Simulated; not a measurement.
`C[SiH2]N(C)[SiH3]` + H₂O → `CN([SiH3])[SiH2]O` + CH₄  (formal hydrolysis of the Si–C bond)

Isolated molecules relaxed with PBE0-D4/def2-TZVP; ΔE leaves out vibrations. CCSD(T)/CBS adds triple-zeta CCSD(T) − MP2 to the extrapolated MP2 energy (def2 sets, frozen cores). This one scheme is used for every species. DFT in def2-TZVPP. B3LYP here is the variant with VWN-RPA as its local correlation; programs differ in this. One conformer a species, not always the lowest.

`C[SiH2]N(C)[SiH3]`:

```xyz
16

C    -1.295    1.532   -1.265
Si   -1.235    0.268    0.109
N     0.346   -0.404    0.313
C     0.868   -1.238   -0.768
Si    1.291   -0.329    1.752
H    -2.313    1.914   -1.381
H    -0.994    1.101   -2.223
H    -0.634    2.374   -1.048
H    -2.209   -0.816   -0.215
H    -1.617    0.890    1.403
H     0.427   -0.960   -1.730
H     0.663   -2.303   -0.606
H     1.952   -1.115   -0.871
H     1.383   -1.650    2.441
H     2.685    0.076    1.413
H     0.682    0.659    2.675
```

H₂O:

Cartesian coordinates in Å:
```
O -0.227 0.316 0.004
H -0.386 -0.522 0.443
H 0.613 0.205 -0.447
```

`CN([SiH3])[SiH2]O`:

Cartesian coordinates in Å:
```
C 0.845 0.280 1.290
N -0.021 0.264 0.114
Si -1.686 0.644 0.391
Si 0.601 -0.307 -1.383
O 0.550 -1.939 -1.611
H 1.897 0.264 0.994
H 0.667 -0.578 1.950
H 0.689 1.190 1.879
H -1.799 2.001 0.996
H -2.402 0.595 -0.907
H -2.315 -0.313 1.344
H -0.234 0.240 -2.473
H 2.020 0.140 -1.437
H 1.188 -2.481 -1.147
```

CH₄:

```xyz
5

C     0.000    0.000    0.000
H    -0.731    0.037   -0.807
H     0.717    0.811   -0.123
H     0.523   -0.955   -0.027
H    -0.510    0.108    0.957
```

```
             level  ΔE (kJ/mol)  difference from CCSD(T)/CBS
            PBE-D4       -102.5                          4.9
         r2SCAN-D4       -112.0                         -4.6
           PBE0-D4       -103.3                          4.1
          B3LYP-D4       -112.6                         -5.2
           ωB97X-V       -110.3                         -2.9
           ωB97M-V       -110.4                         -3.0
            B2PLYP       -116.6                         -9.2
               PBE       -105.6                          1.8
            r2SCAN       -113.1                         -5.7
              PBE0       -106.1                          1.3
             B3LYP       -117.4                        -10.0
     HF/def2-TZVPP       -124.6                        -17.2
    MP2/def2-TZVPP       -111.3                         -3.9
SCS-MP2/def2-TZVPP       -114.3                         -6.9
   CCSD/def2-TZVPP       -111.1                         -3.7
CCSD(T)/def2-TZVPP       -109.9                         -2.5
     HF/def2-QZVPP       -124.9                        -17.5
    MP2/def2-QZVPP       -109.9                         -2.5
SCS-MP2/def2-QZVPP       -113.0                         -5.6
      HF/CBS(def2)       -124.9                        -17.5
     MP2/CBS(def2)       -108.8                         -1.4
    CCSD/CBS(def2)       -108.6                         -1.2
       CCSD(T)/CBS       -107.4                            0
```

Largest T1 diagnostic among the species: 0.011.

The D4 term adds +4.7 kJ/mol with B3LYP and +2.8 kJ/mol with PBE0; it sums over pairs of atoms, weighted by their polarisabilities, and B3LYP, whose exchange is more repulsive, gets the larger term. In def2-TZVPP, CCSD(T) changes the Hartree–Fock value by +14.7 kJ/mol (the triples alone add +1.2 kJ/mol) and MP2 changes it by +13.4 kJ/mol.

CCSD(T)/CBS has its own doubt, a few kJ/mol and more with outer-core shells, so smaller differences from it don't rank the levels.

Wall-clock times of runs on species here (3 to 16 atoms): B97M-V/def2-TZVPP single point (3 runs), 0.55 to 3.1 s each on 2 threads, plus one NVIDIA H100 GPU for one of the runs; r2SCAN-D4/def2-TZVPP single point (4 runs), 0.45 to 10 s each on 2 threads, plus one NVIDIA H100 GPU for 2 of the runs; B3LYP-D4/def2-TZVPP single point (4 runs), 0.25 to 10 s each on 2 threads, plus one NVIDIA H100 GPU for 2 of the runs; wB97M-V/def2-TZVPP single point (4 runs), 0.55 to 11 s each on 2 threads, plus one NVIDIA H100 GPU for 2 of the runs; CCSD(T)/def2-TZVPP single point (4 runs), 0.3 to 11 s each on 2 threads, plus one NVIDIA H100 GPU for 2 of the runs; PBE0-D4/def2-TZVP relaxation (4 runs), 0.8 s to 1.9 min each on 2 threads, plus one NVIDIA H100 GPU for 2 of the runs. The processor was AMD EPYC 7R13 (where recorded). Some hosts and some GPUs were shared, so the times are rough. The program was a development build.
